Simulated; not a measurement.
The cation of C5H6N2, SMILES `Nc1cccnc1` at the neutral geometry.

```yaml
crystal:
  periodic: [false, false, false]
  atoms:
    - {symbol: N, position_ang: [0.398235, -1.138440, 1.809282]}
    - {symbol: C, position_ang: [0.131789, -0.358490, 0.699788]}
    - {symbol: C, position_ang: [0.281414, -0.844035, -0.596745]}
    - {symbol: C, position_ang: [0.053969, 0.006930, -1.662074]}
    - {symbol: C, position_ang: [-0.315366, 1.319727, -1.412849]}
    - {symbol: N, position_ang: [-0.462806, 1.797128, -0.181735]}
    - {symbol: C, position_ang: [-0.245745, 0.981916, 0.835547]}
    - {symbol: H, position_ang: [0.310341, -2.132461, 1.678368]}
    - {symbol: H, position_ang: [-0.016746, -0.823742, 2.670803]}
    - {symbol: H, position_ang: [0.576305, -1.875348, -0.763128]}
    - {symbol: H, position_ang: [0.162523, -0.346541, -2.680722]}
    - {symbol: H, position_ang: [-0.500714, 2.011269, -2.228748]}
    - {symbol: H, position_ang: [-0.373188, 1.402075, 1.832212]}
basis:
  gaussian: {orbitals: def2-TZVPP}
total_charge: 1
magnetization: {spin_polarized: true, initial_magnetization: 1}
correlation: {method: ccsd_t}
scf: {omitted_lower_state_checks: [cluster_reference]}
```

```sh
$ dft run in.yaml --threads 2 --pin off --events-out ev --progress --plain --max-ram 32768MiB --backend cuda --devices 0, --max-vram 18GiB
```

Shortened log:

```
Functional definition: HF
1828 factors; integrals over basis functions are off by at most 1.1e-3 eV
mean field evaluation 1: about -8200.2897 eV, gradient 3.4e1 eV
mean field evaluation 2: about -8200.2982 eV, gradient 3.4e1 eV
mean field evaluation 4: about -8206.1740 eV, gradient 4.2e0 eV
mean field evaluation 8: about -8206.4082 eV, gradient 7.4e-1 eV
mean field evaluation 16: about -8206.5067 eV, gradient 2.8e-2 eV
mean field -8206.50667912 eV, -301.5835578877 hartree, gradient 2.0e-6 eV, S^2 1.132913; 3 other end points of the search recorded, 0 dependent functions left out
7 core orbitals not correlated: weight in the atoms' cores, before any rotation towards them, 1.000 or more for the frozen orbitals, at most 0.000 for the correlated occupied ones
reference -8206.50667912 eV, -301.5835578877 hartree; 18, 17 occupied and 276, 277 virtual orbitals, 1828 factors
second order -30.22087806 eV of doubles, -0.00000000 eV of singles
cycle   1  -30.40728774 eV  change   -1.9e-1 eV  update   1.5e-1
cycle   2  -31.32367944 eV  change   -9.2e-1 eV  update   5.5e-2
cycle   3  -31.63529683 eV  change   -3.1e-1 eV  update   4.4e-2
cycle   4  -31.66345703 eV  change   -2.8e-2 eV  update   2.2e-2
cycle   5  -31.67047229 eV  change   -7.0e-3 eV  update   1.1e-2
cycle   6  -31.67637039 eV  change   -5.9e-3 eV  update   3.8e-3
cycle   7  -31.67682102 eV  change   -4.5e-4 eV  update   1.9e-3
cycle   8  -31.67740470 eV  change   -5.8e-4 eV  update   9.9e-4
cycle   9  -31.67763652 eV  change   -2.3e-4 eV  update   7.0e-4
cycle  10  -31.67732227 eV  change    3.1e-4 eV  update   4.4e-4
cycle  11  -31.67741190 eV  change   -9.0e-5 eV  update   3.5e-4
cycle  12  -31.67750280 eV  change   -9.1e-5 eV  update   2.3e-4
cycle  13  -31.67753765 eV  change   -3.5e-5 eV  update   1.4e-4
cycle  14  -31.67756510 eV  change   -2.7e-5 eV  update   9.0e-5
cycle  15  -31.67753714 eV  change    2.8e-5 eV  update   6.1e-5
cycle  16  -31.67753451 eV  change    2.6e-6 eV  update   4.4e-5
cycle  17  -31.67755280 eV  change   -1.8e-5 eV  update   2.8e-5
cycle  18  -31.67757893 eV  change   -2.6e-5 eV  update   1.7e-5
cycle  19  -31.67760613 eV  change   -2.7e-5 eV  update   9.7e-6
perturbative correction -1.62278711 eV, -0.0596363262 hartree
Total energy: -8239.80707235 eV, -302.8073247672 hartree
Checks for a lower state left out: cluster_reference
```

It took 24 s on 2 threads of an AMD EPYC 7R13 on a shared host and a share of an NVIDIA H100 80 GB, with 1.7 GiB of host memory at the peak.
